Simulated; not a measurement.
Saddle point of CH6GeO2, closed shell (CH₆GeO₂ ([CH3][O][GeH2][OH]) → CH₄GeO ([CH2]1[O][GeH2]1) + H₂O; bonds formed: Ge1–C4, O2–H5; bonds broken: Ge1–O2, C4–H5), PBE0-D4/def2-TZVP structure:

| atom | x (Å) | y (Å) | z (Å) |
| --- | --- | --- | --- |
| Ge1 | -0.3956 | -0.5421 | 0.7946 |
| O2 | 0.8452 | 1.1191 | 0.8829 |
| O3 | -0.9700 | -1.2422 | -0.7366 |
| C4 | 0.0372 | -0.2812 | -1.2330 |
| H5 | 0.6667 | 0.7411 | -0.1994 |
| H6 | 0.5415 | -1.4868 | 1.5401 |
| H7 | -1.5627 | 0.1087 | 1.5471 |
| H8 | 0.4097 | 1.9630 | 1.0553 |
| H9 | 0.8582 | -0.8051 | -1.7273 |
| H10 | -0.4302 | 0.4256 | -1.9235 |

Energies are electronic, without zero-point energy. Barriers and step energies count from the start structure reached by relaxing down the imaginary mode; all methods use the PBE0-D4 structures, on which another method's saddle can fall below an end. Basis: def2-TZVPP, with def2-QZVPP for the basis limit; cores frozen in the correlated methods. Filled d shells of the heavier atoms are correlated. The def2 sets are not built for correlating such inner shells, so the correlated values are less sure here. B3LYP uses VWN-RPA correlation. Extrapolation: Hartree–Fock as exp(−7.88 √X), correlation as X^−2.97.

| method | barrier (kJ/mol) | step energy (kJ/mol) |
| --- | --- | --- |
| SPW92 | ? | 191.9 |
| PBE-D4 | 276.3 | 185.0 |
| BLYP-D4 | ? | 195.9 |
| r2SCAN-D4 | 300.5 | 203.1 |
| B97M-V | 316.6 | 205.7 |
| PBE0-D4 | 303.5 | 202.0 |
| B3LYP-D4 | ? | 209.3 |
| r2SCAN0-D4 | 318.4 | 213.2 |
| BHLYP-D4 | 351.8 | 230.4 |
| CAM-B3LYP-D4 | 328.6 | 219.7 |
| wB97X-V | 322.8 | 215.5 |
| wB97M-V | 314.5 | 207.2 |
| B2PLYP | 322.0 | 210.7 |
| PBE-QIDH | 319.5 | 213.9 |
| RPA on PBE | 313.9 | 204.7 |
| HF | 407.3 | 254.0 |
| MP2 | 314.6 | 209.9 |
| CCSD | 336.3 | 217.1 |
| CCSD(T) | 320.7 | 209.9 |

**Question.** Fill in the withheld barriers. (An estimate is asked for; the value comes from the calculation.)

**Answer.** By the calculation: B3LYP-D4 319.6; SPW92 259.2; BLYP-D4 299.0 kJ/mol. Each is the energy of the saddle less that of the start structure, by the same method.

For comparison, the barrier by CCSD(T) at an estimated basis limit (MP2 extrapolated from triple and quadruple zeta, plus CCSD(T) − MP2 in triple zeta) is 319.9 kJ/mol.

The T1 diagnostic stays at or below 0.014.

Labels in which every atom is bracketed show which atoms are joined, not bond orders.

For scale, one of the runs: CCSD(T)/def2-TZVPP, 225 basis functions, launched by `dft run in.yaml --threads 4 --pin off --events-out ev --progress --plain --max-ram 9574MiB`. The run took 2.7 min on 4 CPU threads of an Arm Neoverse V1 (shared host), with 3.9 GiB of host memory at its peak.
